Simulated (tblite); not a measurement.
A geometry optimisation, step by step.

Compound: C₆H₈BrFSi.
Atom-mapped SMILES: `[CH2:1]=[CH:2][C@@H:3]([Br:4])[SiH2:5][C:6]1=[C:7]([F:8])[CH2:9]1` (hydrogens: H10, H11 on C1; H12 on C2; H13 on C3; H14, H15 on Si5; H16, H17 on C9)

Computed with GFN2-xTB (tblite), gas phase: L-BFGS steps from a force-field or distance-geometry start until the largest atomic force falls under 0.01 eV/Å. 7 of its 211 geometries are shown.

Step 0: E = -743.2283 eV, largest atomic force 2.119 eV/Å
```
atom  x, y, z in Å  |  force x, y, z in eV/Å
C1     -2.905    0.599    0.882   -0.485   0.645   0.139
C2     -2.071    0.549   -0.143   -0.082  -0.508   0.867
C3     -1.213   -0.631   -0.453    0.040   0.610   0.743
Br4    -2.133   -1.675   -1.809   -0.345  -0.476  -0.047
Si5     0.412   -0.138   -1.235    0.956  -0.035  -1.142
C6      1.785   -0.155   -0.011    0.446  -1.364   1.341
C7      2.510   -0.766    0.934   -1.582  -0.771  -1.096
F8      2.636   -1.937    1.630    0.102   1.689  -0.764
C9      2.907    0.621    0.597    1.164   0.369   1.732
H10    -3.081   -0.208    1.591    0.148   0.284  -0.316
H11    -3.485    1.526    1.012    0.241  -0.709   0.170
H12    -1.994    1.415   -0.767    0.082   0.104  -0.444
H13    -0.956   -1.213    0.450   -0.814  -0.188  -0.415
H14     0.325    1.129   -1.952   -0.060   0.177   0.098
H15     0.721   -1.178   -2.220    0.151  -0.048  -0.035
H16     2.669    1.352    1.414    0.510  -0.211  -1.051
H17     3.866    0.722    0.071   -0.468   0.434   0.220
```

Step 35: E = -743.7416 eV, largest atomic force 0.155 eV/Å
```
atom  x, y, z in Å  |  force x, y, z in eV/Å
C1     -2.721    0.636    0.978    0.028   0.002   0.012
C2     -2.121    0.546   -0.196    0.126  -0.002   0.002
C3     -1.293   -0.615   -0.592   -0.021  -0.072  -0.069
Br4    -2.264   -1.563   -2.068    0.032   0.047   0.061
Si5     0.457   -0.213   -1.291   -0.105  -0.013   0.017
C6      1.683   -0.204    0.101    0.050   0.018  -0.043
C7      2.423   -0.755    1.020    0.031   0.062   0.043
F8      2.694   -1.769    1.813   -0.056   0.000  -0.038
C9      2.867    0.605    0.669    0.092  -0.024   0.122
H10    -2.624   -0.146    1.713   -0.027  -0.002   0.036
H11    -3.321    1.483    1.258    0.010   0.035  -0.018
H12    -2.218    1.326   -0.941   -0.047  -0.027   0.032
H13    -1.248   -1.348    0.214   -0.034  -0.023  -0.044
H14     0.427    1.127   -1.874   -0.023  -0.007  -0.052
H15     0.812   -1.268   -2.239    0.041   0.015  -0.023
H16     2.672    1.427    1.347   -0.035   0.016  -0.018
H17     3.768    0.741    0.079   -0.060  -0.026  -0.019
```

Step 70: E = -743.7982 eV, largest atomic force 0.115 eV/Å
```
atom  x, y, z in Å  |  force x, y, z in eV/Å
C1     -2.180    0.588    1.131   -0.033  -0.037  -0.025
C2     -2.018    0.449   -0.174    0.028   0.077   0.081
C3     -1.357   -0.725   -0.787   -0.060   0.071   0.019
Br4    -2.328   -1.305   -2.408   -0.049   0.013  -0.013
Si5     0.414   -0.293   -1.404   -0.018  -0.011  -0.011
C6      1.504   -0.087    0.083    0.038  -0.073   0.017
C7      2.064   -0.583    1.148    0.004   0.024   0.027
F8      2.145   -1.538    2.048   -0.023  -0.011   0.024
C9      2.659    0.700    0.742   -0.004  -0.014  -0.002
H10    -1.909   -0.199    1.817    0.039   0.038   0.010
H11    -2.589    1.484    1.569   -0.026  -0.061  -0.063
H12    -2.314    1.235   -0.856    0.030  -0.002   0.011
H13    -1.392   -1.579   -0.113    0.099  -0.044  -0.019
H14     0.335    0.961   -2.149   -0.002   0.009  -0.013
H15     0.892   -1.407   -2.221    0.002  -0.025  -0.024
H16     2.431    1.602    1.297   -0.006   0.022  -0.019
H17     3.635    0.710    0.269   -0.018   0.022  -0.002
```

Step 105: E = -743.8213 eV, largest atomic force 0.036 eV/Å
```
atom  x, y, z in Å  |  force x, y, z in eV/Å
C1     -1.985    0.514    1.200    0.004   0.001  -0.001
C2     -1.898    0.441   -0.117    0.006  -0.005  -0.003
C3     -1.320   -0.714   -0.838    0.004   0.001   0.011
Br4    -2.432   -1.173   -2.408    0.001   0.008   0.004
Si5     0.443   -0.344   -1.517   -0.010  -0.011   0.014
C6      1.487   -0.128    0.002    0.009  -0.004   0.035
C7      1.867   -0.499    1.191   -0.013   0.005  -0.024
F8      1.793   -1.358    2.185   -0.001   0.016   0.006
C9      2.538    0.731    0.741    0.005  -0.004  -0.009
H10    -1.668   -0.297    1.835   -0.011   0.002  -0.002
H11    -2.368    1.391    1.692    0.000  -0.018   0.002
H12    -2.222    1.266   -0.738    0.005   0.005   0.000
H13    -1.324   -1.608   -0.214   -0.001   0.003  -0.010
H14     0.399    0.898   -2.285   -0.002   0.005  -0.010
H15     0.872   -1.494   -2.312    0.011  -0.001  -0.005
H16     2.237    1.689    1.149    0.011  -0.002   0.006
H17     3.574    0.698    0.424   -0.018  -0.002  -0.013
```

Step 140: E = -743.8321 eV, largest atomic force 0.029 eV/Å
```
atom  x, y, z in Å  |  force x, y, z in eV/Å
C1     -2.073    0.284    1.271   -0.004   0.006  -0.006
C2     -1.820    0.410   -0.020    0.006   0.025  -0.005
C3     -1.323   -0.690   -0.873   -0.011   0.009   0.012
Br4    -2.460   -0.863   -2.489    0.016  -0.006  -0.006
Si5     0.462   -0.388   -1.521    0.008   0.004   0.002
C6      1.477   -0.062   -0.001   -0.007   0.006   0.000
C7      1.756   -0.238    1.258   -0.021  -0.011   0.017
F8      1.500   -0.838    2.401    0.013   0.005  -0.011
C9      2.644    0.742    0.612   -0.001  -0.001   0.011
H10    -1.970   -0.660    1.780    0.021  -0.013   0.005
H11    -2.385    1.120    1.871   -0.014  -0.007  -0.008
H12    -1.942    1.366   -0.514    0.005  -0.014   0.000
H13    -1.414   -1.650   -0.366   -0.001  -0.002   0.010
H14     0.465    0.800   -2.373   -0.012  -0.008   0.000
H15     0.899   -1.595   -2.223   -0.007   0.018  -0.005
H16     2.510    1.800    0.810    0.004   0.007  -0.016
H17     3.665    0.473    0.366    0.006  -0.018   0.000
```

Step 175: E = -743.8440 eV, largest atomic force 0.065 eV/Å
```
atom  x, y, z in Å  |  force x, y, z in eV/Å
C1     -2.126    0.284    1.254    0.014   0.020   0.012
C2     -1.918    0.368   -0.048    0.001  -0.046   0.004
C3     -1.300   -0.711   -0.849    0.025  -0.020   0.016
Br4    -2.396   -1.075   -2.456   -0.013   0.000  -0.034
Si5     0.443   -0.240   -1.508   -0.025  -0.009   0.019
C6      1.476    0.007    0.013   -0.022   0.008  -0.031
C7      1.704   -0.138    1.285    0.040  -0.006   0.051
F8      1.331   -0.604    2.458   -0.004   0.018  -0.013
C9      2.781    0.591    0.593   -0.002   0.011  -0.003
H10    -1.875   -0.603    1.812    0.000  -0.026   0.015
H11    -2.538    1.103    1.817   -0.011   0.008   0.000
H12    -2.178    1.264   -0.594   -0.004   0.023  -0.012
H13    -1.289   -1.654   -0.299    0.009   0.045  -0.009
H14     0.336    1.005   -2.265   -0.005   0.018  -0.012
H15     0.950   -1.346   -2.318    0.002  -0.023  -0.020
H16     2.870    1.665    0.713    0.002  -0.027   0.002
H17     3.722    0.096    0.381   -0.007   0.004   0.014
```

Step 210: E = -743.8488 eV, largest atomic force 0.007 eV/Å
```
atom  x, y, z in Å  |  force x, y, z in eV/Å
C1     -2.151    0.152    1.285    0.001  -0.005  -0.001
C2     -1.920    0.318   -0.005   -0.001   0.000   0.000
C3     -1.289   -0.708   -0.864    0.003   0.001   0.002
Br4    -2.387   -1.000   -2.489   -0.001   0.000  -0.003
Si5     0.442   -0.190   -1.514   -0.001  -0.002   0.003
C6      1.469    0.083    0.006    0.000  -0.002   0.000
C7      1.634    0.117    1.297   -0.002   0.002   0.001
F8      1.144   -0.042    2.507    0.001  -0.001   0.000
C9      2.854    0.482    0.557   -0.003   0.004  -0.005
H10    -1.915   -0.771    1.791    0.001   0.006  -0.004
H11    -2.574    0.934    1.890    0.002  -0.001  -0.004
H12    -2.167    1.249   -0.497    0.001  -0.002   0.006
H13    -1.266   -1.676   -0.365    0.000   0.003   0.002
H14     0.305    1.052   -2.275   -0.002  -0.001   0.002
H15     0.974   -1.285   -2.326    0.001   0.001   0.001
H16     3.165    1.519    0.507    0.001  -0.007   0.000
H17     3.675   -0.222    0.486    0.000   0.003   0.002
```

Q: Summarise the path.

A: The energy falls by 14.31 kcal/mol from step 0 to step 210; nine tenths of that is first reached at step 65. It rises by more than 0.2 meV at steps 135 and 198. The largest force goes from 2.119 to 0.007 eV/Å. Among the bonds C7–F8 changes most, from 1.368 to 1.315 Å; the atoms move by 1.022 Å rms after alignment.

Q: Follow the three bonds and two angles with the largest change from start to end.

A: 
```csv
step,E above end (kcal/mol),largest force (eV/Å),C7–F8 (Å),C3–Si5 (Å),C6–C9 (Å),F8–C7–C9 (°),Br4–C3–H13 (°)
0,14.31,2.119,1.368,1.869,1.493,153.2,113.4
9,3.72,0.169,1.317,1.929,1.539,143.6,103.4
18,3.33,0.110,1.316,1.930,1.544,142.8,103.5
27,2.99,0.152,1.316,1.927,1.542,142.9,103.3
37,2.34,0.234,1.315,1.932,1.541,142.9,104.4
46,2.05,0.122,1.315,1.934,1.543,143.5,104.6
55,1.79,0.064,1.316,1.927,1.547,142.7,105.2
64,1.46,0.180,1.317,1.927,1.550,143.9,104.7
73,1.07,0.115,1.316,1.928,1.548,142.9,105.7
82,0.75,0.054,1.317,1.923,1.544,143.1,105.1
91,0.67,0.036,1.316,1.923,1.544,143.3,105.3
100,0.64,0.044,1.316,1.924,1.545,143.3,105.2
110,0.61,0.056,1.316,1.925,1.544,142.9,105.1
119,0.56,0.031,1.316,1.923,1.544,143.4,105.3
128,0.50,0.037,1.316,1.921,1.543,143.6,105.0
137,0.41,0.064,1.314,1.924,1.545,143.3,104.6
146,0.36,0.027,1.316,1.921,1.544,143.1,104.7
155,0.35,0.018,1.315,1.922,1.544,143.2,104.8
164,0.28,0.118,1.315,1.921,1.543,143.1,105.0
173,0.14,0.048,1.316,1.920,1.543,143.5,104.7
183,0.07,0.040,1.316,1.922,1.544,143.4,104.9
192,0.02,0.023,1.315,1.920,1.543,143.3,104.9
201,0.01,0.021,1.316,1.920,1.543,143.3,104.9
210,0.00,0.007,1.315,1.920,1.543,143.2,104.8
```

The cost below is that of the whole relaxation. Time: 3.5 s of wall time. Hardware: Arm Neoverse N1, one thread, no GPU (shared host).
